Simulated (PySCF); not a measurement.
Cost of one run: shielding job, `C(N)(=O)C1C[C@H](C=1)[GeH2][CH3]`.

Method: GIAO PBE0/pcSseg-1 NMR shielding, non-relativistic, gas phase (PySCF 2.14.0, density-fitted response routines). Geometry: GFN2-xTB. Work: shieldings, ring-centre shieldings, charges and field gradients, density fitting. The command runs a driver script over a list of jobs; the input below is this job's line of settings and its coordinates in Å.

Command:
```bash
OMP_NUM_THREADS=1 python probes_run.py task.json out
```

Input:
```
{"job": {"kind": "nmr", "xc": "PBE0", "basis": "pcSseg-1"}, "charge": 0, "multiplicity": 1}
C     -2.157706     1.486103     0.099690
Ge    -2.330056    -0.429783     0.503464
C     -0.596155    -1.364334     0.215436
C      0.118746    -0.945534    -1.027231
C      1.141267    -0.379568    -0.367856
C      2.340568     0.347747    -0.796128
N      3.136727     0.757045     0.229301
O      2.610898     0.581868    -1.957228
C      0.605364    -0.760750     0.989445
H     -1.430321     1.958683     0.754587
H     -3.105813     2.002285     0.219586
H     -1.822859     1.620039    -0.925559
H     -2.775632    -0.648844     1.929271
H     -3.383045    -1.068065    -0.363531
H     -0.716089    -2.442193     0.332158
H     -0.121535    -1.057361    -2.069362
H      2.928721     0.532850     1.184750
H      3.991456     1.242266     0.016147
H      1.201832    -1.492424     1.533237
H      0.358487     0.070650     1.652550
```

Hardware: one thread of an Arm Neoverse V1, shared host with 32 logical CPUs at a one-minute load of 33. PySCF's memory limit was set to 1040 MB.

**Question.** How large is the basis?

**Answer.** 232 functions for 94 electrons, with 1269 fitting functions; the fitted three-index integrals, 1269 × 232 × 233/2 numbers of 8 bytes, come to 260 MiB.

**Question.** Estimate the wall time.

**Answer.** About 65 s. The SCF took 13 cycles.

**Question.** Estimate the peak memory.

**Answer.** About 1.1 GiB. Peak memory is the resident size of the whole Python process, interpreter and libraries included.

The SCF part of the output:
```
coarse grid: 75992 points
cycle   1  E = -2441.0540982788  dE =  7.364e-01  |g| = 1.220e+00  |ddm| = 4.235e+00
cycle   2  E = -2440.4919497562  dE =  5.621e-01  |g| = 2.026e+00  |ddm| = 3.225e+00
cycle   3  E = -2441.2152379318  dE = -7.233e-01  |g| = 4.942e-01  |ddm| = 2.742e+00
cycle   4  E = -2441.2585336815  dE = -4.330e-02  |g| = 1.020e-01  |ddm| = 4.483e-01
cycle   5  E = -2441.2601006767  dE = -1.567e-03  |g| = 2.783e-02  |ddm| = 9.438e-02
cycle   6  E = -2441.2602486194  dE = -1.479e-04  |g| = 1.316e-02  |ddm| = 3.453e-02
cycle   7  E = -2441.2602877101  dE = -3.909e-05  |g| = 3.626e-03  |ddm| = 1.440e-02
cycle   8  E = -2441.2602906310  dE = -2.921e-06  |g| = 1.032e-03  |ddm| = 3.893e-03
final grid: 161584 points
cycle   9  E = -2441.2603147384  dE =  3.260e-07  |g| = 1.830e-03  |ddm| = 3.969e-03
cycle  10  E = -2441.2603129962  dE =  1.742e-06  |g| = 3.509e-03  |ddm| = 4.571e-03
cycle  11  E = -2441.2603153657  dE = -2.370e-06  |g| = 3.469e-04  |ddm| = 3.119e-03
cycle  12  E = -2441.2603153889  dE = -2.317e-08  |g| = 2.677e-05  |ddm| = 2.945e-04
cycle  13  E = -2441.2603153890  dE = -1.273e-10  |g| = 1.311e-05  |ddm| = 3.493e-05
converged SCF energy = -2441.2603153890
```

On the final grid dE counts from the start density on that grid.

The host was shared with other jobs, so the times are rough.
